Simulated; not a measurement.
Someone proposes this structure and relaxes it. [H5O6Si2]+ (intended: bonds 5 H–O, 7 O–Si), positions of Si2 and O4 exchanged; pre-relaxed with GFN2-xTB. The geometry shown is the pre-relaxed one.

```xyz
13

O     -0.6213    -0.1167    -2.7703
Si    -0.3187     1.0046    -0.3670
O     -0.4074     2.5106     0.0865
O     -0.6122     1.0278    -1.9543
Si     0.3141    -0.8013     0.9567
O      0.0232    -0.4647     2.4950
O      1.8294    -0.8129     0.4378
O     -0.5672    -2.0479     0.5001
H     -0.7994     0.2347    -3.6598
H     -0.5873     3.3499    -0.3520
H      0.5095     0.1221     3.0680
H      2.4729    -1.5106     0.5457
H     -1.2357    -2.4955     1.0135
```
Charge +1, spin multiplicity 1.

Level of theory: PBE/def2-SVP, restricted.

After 70 energy evaluations the energy has fallen by 8.49 kcal/mol and it keeps the bonding that the shown geometry already has (SMILES O/[O+]=[Si](/O)[Si](O)(O)O, with an O–O and a Si–Si bond), which is not the intended Si–O–Si bridged one. The end point (C1): minimum.

Final geometry:
```xyz
13

O      0.2351    -0.1605    -2.3566
Si    -0.4372     1.1727    -0.3421
O     -0.9147     2.6248     0.1914
O     -0.3748     1.1270    -2.0194
Si     0.2704    -0.7320     0.9348
O      0.2294    -0.3101     2.5112
O      1.7940    -1.0010     0.3946
O     -0.9405    -1.7354     0.4693
H     -0.3752    -0.4505    -3.0741
H     -1.1551     3.4048    -0.3494
H      1.0522    -0.1540     3.0124
H      1.9471    -1.4170    -0.4753
H     -1.3307    -2.3690     1.1030
```

Another start of this set ends 137.6 kcal/mol lower at this level (O[Si]1(O)O[Si](O)(O)[OH+]1; Cs). Bonds are judged by distance (1.2 times the sum of covalent radii, 1.32 for bridging hydrogen, 1.5 where pieces are held stiffly; atoms across a flat four-ring of two O, N, S or halogen bridges, and doubly bridged s-block atoms, are not joined).
